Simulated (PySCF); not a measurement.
A survey of ²⁹Si NMR shifts

Gas phase, non-relativistic Hamiltonian, fast rotation and ring inversion assumed for equivalent nuclei, one computed conformer. Shielding tensors at PBE0/pcSseg-1 (GIAO); GFN2-xTB structure; PySCF 2.14.0 with density-fitted response routines.

Shieldings were converted by a linear fit to measured shifts: ²⁹Si (scatter 8.9 ppm rms, 25.8 ppm with the 6 outliers that the fit left out vs TMS, solution or neat liquid). A few per cent of atoms miss by over 2 rms, more outside the fitted compound classes.

Give the ²⁹Si shifts of `CC(=O)[C@@H]1C[C@@H](Cl)[SiH2][SiH2]1`, `C[SiH2]/C=C(/Cl)C(=O)C[SiH3]`, `N#C[SiH2]C1(F)C(F)=C1F`, `CCC(C(=O)Cl)=C([SiH3])[SiH3]`, `C=C/C=C\CN([SiH3])[SiH2]P`, `CO[Si@@H]([SiH3])NC(C)=O`, `CN([SiH3])C[SiH2]OC=O`, `C=C/C=C/CN([SiH3])[SiH2]P`, `COCC(=O)N[SiH2][SiH3]`, `[SiH3]Oc1nncnc1[SiH3]`.

Results:


| compound | environment | δ (ppm) |
| --- | --- | --- |
| [CH3:1][C:2](=[O:3])[C@@H:4]1[CH2:5][C@@H:6]([Cl:7])[SiH2:8][SiH2:9]1 | Si8: silicon bonded to C, Si, 2 H, in a 5-membered ring | -45.1 |
| [CH3:1][C:2](=[O:3])[C@@H:4]1[CH2:5][C@@H:6]([Cl:7])[SiH2:8][SiH2:9]1 | Si9: silicon bonded to C, Si, 2 H, in a 5-membered ring | -50.8 |
| [CH3:1][SiH2:2]/[CH:3]=[C:4](/[Cl:5])[C:6](=[O:7])[CH2:8][SiH3:9] | Si2: silicon bonded to 2 C, 2 H | -56.8 |
| [CH3:1][SiH2:2]/[CH:3]=[C:4](/[Cl:5])[C:6](=[O:7])[CH2:8][SiH3:9] | Si9: silicon bonded to C, 3 H | -64.2 |
| N#C[SiH2]C1(F)C(F)=C1F | silicon bonded to 2 C, 2 H | -72.0 |
| [CH3:1][CH2:2][C:3]([C:4](=[O:5])[Cl:6])=[C:7]([SiH3:8])[SiH3:9] | Si9: silicon bonded to C, 3 H | -65.9 |
| [CH3:1][CH2:2][C:3]([C:4](=[O:5])[Cl:6])=[C:7]([SiH3:8])[SiH3:9] | Si8: silicon bonded to C, 3 H | -69.0 |
| [CH2:1]=[CH:2]/[CH:3]=[CH:4]\[CH2:5][N:6]([SiH3:7])[SiH2:8][PH2:9] | Si8: silicon bonded to N, P, 2 H | -29.9 |
| [CH2:1]=[CH:2]/[CH:3]=[CH:4]\[CH2:5][N:6]([SiH3:7])[SiH2:8][PH2:9] | Si7: silicon bonded to N, 3 H | -43.9 |
| [CH3:1][O:2][Si@@H:3]([SiH3:4])[NH:5][C:6]([CH3:7])=[O:8] | Si3: silicon bonded to N, O, Si, H | -14.2 |
| [CH3:1][O:2][Si@@H:3]([SiH3:4])[NH:5][C:6]([CH3:7])=[O:8] | Si4: silicon bonded to Si, 3 H | -114.4 |
| [CH3:1][N:2]([SiH3:3])[CH2:4][SiH2:5][O:6][CH:7]=[O:8] | Si5: silicon bonded to C, O, 2 H | -31.4 |
| [CH3:1][N:2]([SiH3:3])[CH2:4][SiH2:5][O:6][CH:7]=[O:8] | Si3: silicon bonded to N, 3 H | -44.0 |
| [CH2:1]=[CH:2]/[CH:3]=[CH:4]/[CH2:5][N:6]([SiH3:7])[SiH2:8][PH2:9] | Si8: silicon bonded to N, P, 2 H | -29.0 |
| [CH2:1]=[CH:2]/[CH:3]=[CH:4]/[CH2:5][N:6]([SiH3:7])[SiH2:8][PH2:9] | Si7: silicon bonded to N, 3 H | -48.4 |
| [CH3:1][O:2][CH2:3][C:4](=[O:5])[NH:6][SiH2:7][SiH3:8] | Si7: silicon bonded to N, Si, 2 H | -59.8 |
| [CH3:1][O:2][CH2:3][C:4](=[O:5])[NH:6][SiH2:7][SiH3:8] | Si8: silicon bonded to Si, 3 H | -109.6 |
| [SiH3:1][O:2][c:3]1[n:4][n:5][cH:6][n:7][c:8]1[SiH3:9] | Si1: silicon bonded to O, 3 H | -37.4 |
| [SiH3:1][O:2][c:3]1[n:4][n:5][cH:6][n:7][c:8]1[SiH3:9] | Si9: silicon bonded to C, 3 H | -68.3 |

Timing: 10 timed runs behind this (PBE0/pcSseg-1 NMR shielding; inputs of 11 to 23 atoms) needed 27 s to 1.8 min of wall time each (median 65 s), on one thread of various AMD EPYC, Arm Neoverse and Intel Xeon processors. The hosts were shared with other jobs, which can slow a run.
